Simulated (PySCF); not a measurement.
Isomers of C5H8FNSi, mass 129.041 u with the commonest isotopes. Method: CAM-B3LYP/def2-SVPD in PySCF (dipole) on a GFN2-xTB geometry, gas phase. One conformer each, none proved a minimum here; rigid rotors.

Question: Order these by radius of gyration √(Σ m r²/M), largest first.
A. `[CH3:1][C@H:2]([SiH3:3])/[C:4]([C:5]#[N:6])=[CH:7]/[F:8]` with C1–C2–C4–C5 53°
B. `[N:1]#[C:2][C@:3]1([F:4])[CH2:5][CH2:6][CH2:7][SiH2:8]1` with C2–C3–C5–C6 -160°, C3–C5–C6–C7 51°, C5–C6–C7–Si8 -40°, C6–C7–Si8–C3 16°
C. `[CH:1]#[C:2][C@@H:3]1[CH2:4][Si@H:5]([CH2:6][F:7])[NH:8]1` with C4–Si5–C6–F7 177°, C2–C3–C4–Si5 -127°, C3–C4–Si5–C6 119°, C4–Si5–N8–C3 -8°, C2–C3–N8–Si5 130°
D. `[CH3:1][SiH2:2][n:3]1[cH:4][cH:5][cH:6][c:7]1[F:8]` with C1–Si2–N3–C4 119°

Answer: C (2.289 Å), A (2.148 Å), D (1.980 Å), B (1.932 Å).

Question: Order these by rotational constant B, largest first.
A. `[CH3:1][C@H:2]([SiH3:3])/[C:4]([C:5]#[N:6])=[CH:7]/[F:8]` with C1–C2–C4–C5 53°
B. `[N:1]#[C:2][C@:3]1([F:4])[CH2:5][CH2:6][CH2:7][SiH2:8]1` with C2–C3–C5–C6 -160°, C3–C5–C6–C7 51°, C5–C6–C7–Si8 -40°, C6–C7–Si8–C3 16°
C. `[CH:1]#[C:2][C@@H:3]1[CH2:4][Si@H:5]([CH2:6][F:7])[NH:8]1` with C4–Si5–C6–F7 177°, C2–C3–C4–Si5 -127°, C3–C4–Si5–C6 119°, C4–Si5–N8–C3 -8°, C2–C3–N8–Si5 130°

Answer: B (1389 MHz), A (1107 MHz), C (852.4 MHz).

Question: Order these by rotational constant C, smallest first.
A. `[CH3:1][SiH2:2][n:3]1[cH:4][cH:5][cH:6][c:7]1[F:8]` with C1–Si2–N3–C4 119°
B. `[CH:1]#[C:2][C@@H:3]1[CH2:4][Si@H:5]([CH2:6][F:7])[NH:8]1` with C4–Si5–C6–F7 177°, C2–C3–C4–Si5 -127°, C3–C4–Si5–C6 119°, C4–Si5–N8–C3 -8°, C2–C3–N8–Si5 130°
C. `[CH3:1][C@H:2]([SiH3:3])/[C:4]([C:5]#[N:6])=[CH:7]/[F:8]` with C1–C2–C4–C5 53°
D. `[N:1]#[C:2][C@:3]1([F:4])[CH2:5][CH2:6][CH2:7][SiH2:8]1` with C2–C3–C5–C6 -160°, C3–C5–C6–C7 51°, C5–C6–C7–Si8 -40°, C6–C7–Si8–C3 16°

Answer: B (801.3 MHz), C (996.4 MHz), A (1058 MHz), D (1241 MHz).

```csv
SMILES,point group,Ia (u·Å²),Ib (u·Å²),Ic (u·Å²),κ,μa (D),μb (D),μc (D)
C[C@H]([SiH3])/C(C#N)=C/F,C1,227.02,456.49,507.22,-0.82,2.23,3.69,1.92
C#C[C@@H]1C[Si@H](CF)N1,C1,128.82,592.91,630.69,-0.97,1.22,0.52,0.59
N#C[C@]1(F)CCC[SiH2]1,C1,192.55,363.87,407.37,-0.79,4.73,0.13,0.54
C[SiH2]n1cccc1F,C1,168.02,365.80,477.57,-0.67,1.48,1.08,0.35
```

Cost: 4 timed runs behind this (TDDFT CAM-B3LYP/def2-SVPD; inputs of 16 atoms) took 59 s to 2.4 min of wall time each, on one thread of Arm Neoverse V1 or Intel Xeon at 2.5 GHz (where recorded). Some hosts were shared with other jobs.
